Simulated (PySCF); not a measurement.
# Radial density of At(59+) (astatine, charge +59)

UHF, [Ar] 3d8, high-spin 3F determinant. Computed with PySCF 2.14 in an even-tempered Gaussian basis (17 s from 16 bohr⁻², ratio 2.5; 13 p from 21 bohr⁻², ratio 2.5; 7 d from 21 bohr⁻², ratio 2.5; 4 f from 83 bohr⁻², ratio 2.7; 3 g from 130 bohr⁻², ratio 2.7), with the spin-free X2C one-electron Hamiltonian (Gaussian nucleus).

```
r (bohr)  4πr²ρ (e/bohr)  4πr²(ρα − ρβ)
  0.0135           114.2         0.0087
  0.0226           105.7         0.1241
  0.0381           148.3         1.1146
  0.0640           132.5         5.9968
   0.108           111.4        14.3600
   0.181           88.86         9.1532
   0.305           6.590         0.6422
   0.512         0.02154         0.0025
```

Densities and radii are taken from the X2C orbitals without a picture-change correction, which distorts them close to the nucleus.

Spin-orbit coupling is strong in this species (close to jj coupling), so the high-spin LS determinant is a model state, not a physical level.
